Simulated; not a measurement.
Reactions of H₂MgS (`[MgH][SH]`).

Calculated with an electronic-structure code (gas phase, PBE0-D4/def2-TZVP geometries, no zero-point term in ΔE). CBS: MP2 limit from def2 TZ/QZ plus the TZ coupled-cluster correction, frozen cores. This one scheme is used for every species. Open shells (•) are unrestricted, without spin–orbit coupling. Elements past krypton have def2 core potentials. For Mg, Zr outer-core shells are correlated without core-valence functions, which leaves a few kJ/mol of doubt a bond. Scalar relativity is left out up to krypton. Each species was taken in one conformer, which may not be the lowest.

(1) Order these by ΔE at CCSD(T)/CBS, lowest first. (An estimate is asked.)
A. `[MgH][SH]` + `CCO` → `[CH3][MgH]` + `OCS`
B. `[MgH][SH]` + `[OH][Zr]([OH])([OH])[SH]` → `[OH][MgH]` + `[OH][Zr]([OH])([SH])[SH]`
C. `[MgH][SH]` + `C[N](C)[Zn][O][SiH3]` → `C[N](C)[Mg][SH]` + `[SiH3][O][ZnH]`
D. `[MgH][SH]` + `COCCCl` → `C[O][Mg][SH]` + `CCCl`
E. `[MgH][SH]` + `O[SiH3]` → `[MgH][O][SiH3]` + H₂S
F. `[MgH][SH]` → `[MgH]`• + `[SH]`•
G. `[MgH][SH]` + H₂ → `[MgH2]` + H₂S

Largest T1 diagnostic: 0.017, for `[OH][Zr]([OH])([SH])[SH]`.

## Answers

(1) D (-47.6 kcal/mol), C (-13.3 kcal/mol), E (-7.2 kcal/mol), B (+8.4 kcal/mol), G (+28.4 kcal/mol), A (+39.4 kcal/mol), F (+90.8 kcal/mol).

Wall times of runs on species here: PBE0-D4/def2-TZVP vibrational analysis (19 runs), 0.15 s to 2.9 min each. They ran on 2 to 4 threads of various AMD EPYC, Arm Neoverse and Intel Xeon processors (where recorded), plus one NVIDIA H100 GPU for one of the runs. Some shared hosts and GPUs; development build.
